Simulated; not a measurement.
The protactinium ion Pa49+, configuration [Kr] 4d6. Method: Dirac Kohn-Sham, PBE, spin-unpolarised, spherical densities, point nucleus; open shells are shared between the two j in proportion to 2j + 1; computed with a radial shooting solver on a logarithmic mesh with Libxc functionals.

Normalised radial functions P(r) = r R(r) (large component), r in bohr:

r           4d3/2
0.001277   0.0003
0.001611   0.0005
0.002048   0.0008
0.002603   0.0015
0.003309   0.0025
0.004207   0.0044
0.005348   0.0077
0.006798   0.0136
0.008642   0.0240
0.0109     0.0414
0.01385    0.0723
0.01761    0.1242
0.02239    0.2087
0.02846    0.3396
0.03618    0.5286
0.046      0.7752
0.05848    1.0478
0.07375    1.2581
0.09375    1.2835
0.1192     0.9536
0.1515     0.1926
0.1926    -0.8466
0.2448    -1.7465
0.3113    -2.0427
0.3957    -1.6199
0.499     -0.8940
0.6344    -0.3120
0.8064    -0.0631
1.025     -0.0064

4d3/2: eigenvalue -2789.2 eV, 1 radial node at r = 0.159 bohr, <r> = 0.312 bohr, 90 % of the charge inside 0.455 bohr.

Time and hardware: the run behind this took 0.12 s of wall time on one thread (processor not recorded).
